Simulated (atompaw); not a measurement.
PBE PAW (atompaw) dataset for cobalt (Co), scalar-relativistic all-electron reference.

The input file (atompaw 4.2.0.5):

```
Co 27
GGA-PBE scalarrelativistic loggrid 1500 logderivrange -11 5 401
4 4 3 0 0 0
4 0 0
4 1 0
3 2 7
0 0 0
c
c
v
v
c
v
v
v
2
1.25 1.20 1.20 1.00
n
n
y
3.1
n
modrrkj vanderbiltortho sinc
3 0.5 troulliermartins
1.25
1.25
0.95
1.25
1.25
1.25
PWSCFOUT
UPFDX 0.0125d0 UPFXMIN -7.d0 UPFZMESH 27.d0
END
```

Command:

```bash
atompaw < Co.input > Co.log
```

Resulting log (summary file):

```
Completed calculations for Co (AE)

 Exchange-correlation type: GGA, Perdew-Burke-Ernzerhof

 Radial integration grid is logarithmic
 r0 =   3.0804019E-04 h =   8.3170852E-03   n =      1500 rmax =   8.0000000E+01

 Scalar relativistic calculation

 AEatom converged in  24 iterations
   nz     =  27.00
   delta  =       1.443789147105E-17

 All Electron Orbital energies:
  n  l      occupancy      energy
  1  0      2.0000000E+00 -5.5949925E+02
  2  0      2.0000000E+00 -6.7456369E+01
  3  0      2.0000000E+00 -8.9286346E+00
  4  0      0.0000000E+00 -1.5386018E+00
  2  1      6.0000000E+00 -5.7973448E+01
  3  1      6.0000000E+00 -6.2276918E+00
  4  1      0.0000000E+00 -1.0783014E+00
  3  2      7.0000000E+00 -1.9891578E+00

 Total energy
   Total                    :    -2784.39451775482803

 ---
 Completed calculations for Co (SC)

 Exchange-correlation type: GGA, Perdew-Burke-Ernzerhof

 Radial integration grid is logarithmic
 r0 =   3.0804019E-04 h =   8.3170852E-03   n =      1500 rmax =   8.0000000E+01

 Scalar relativistic calculation

 SCatom converged in   1 iterations
   nz     =  27.00
   delta  =       7.453256603597E-18

 Valence Electron Orbital energies:
  n  l      occupancy      energy
   3  0      2.0000000E+00 -8.9286346E+00
   4  0      0.0000000E+00 -1.5386018E+00
   3  1      6.0000000E+00 -6.2276918E+00
   4  1      0.0000000E+00 -1.0783014E+00
   3  2      7.0000000E+00 -1.9891578E+00

 Total energy
   Total                    :    -2784.39451776192163
   Valence                  :     -374.21774312588354

 PAW parameters:
       lmax =            2
         rc =    1.2501224286707178
        irc =         1000
   rc_shape =    1.2092070485458772
    rc_vloc =    1.2092070485458772
    rc_core =    1.0069619094910682
   Vloc: Norm-conserving Troullier-Martins with l= 3;e=   5.0000E-01
   Projector type: modified RKKJ projectors + Vanderbilt ortho.
   Sinc^2 compensation charge shape zeroed at   1.2092E+00

 Number of basis functions     6
 No.   n  nodes  l      Energy         Cp coeff         Occ
  1    3    2    0   -0.8928635E+01 -0.6094171E+01  0.2000000E+01
  2    4    3    0   -0.1538602E+01 -0.4938766E+02  0.0000000E+00
  3    3    1    1   -0.6227692E+01 -0.1051869E+01  0.6000000E+01
  4    4    2    1   -0.1078301E+01 -0.3375315E+02  0.0000000E+00
  5    3    0    2   -0.1989158E+01  0.1251943E+01  0.7000000E+01
  6  999    1    2    0.3100000E+01  0.7314388E+00  0.0000000E+00

 Eigenvalues of overlap operator (in the basis of projectors):
    1        7.37859697E-01
    2        9.15143038E-01
    3        3.96486994E+00
    4        5.54646770E+01
    5        3.70160305E+02
    6        2.96453506E+03

 Orbital leakage outside PAW augmentation regions
   orb  is_core?  %out_of_sphere
   1 0    T          -0.00
   2 0    T           0.00
   3 0    F           6.68
   4 0    F          94.45
   2 1    T           0.00
   3 1    F          10.37
   4 1    F          96.35
   3 2    F          26.97

 Summary of PAW energies
   Total valence energy     :   -374.21792358599618
   Smooth energy            :     89.92351174225990
   One center               :   -464.14143532825608
   Smooth kinetic           :     97.34671939549258
   Vloc energy              :    -33.54302223125116
   Smooth exch-corr         :    -22.13493741135870
   One-center xc            :    -95.69653164304997
```

The run took about 1.6 s on one core of a shared server CPU.
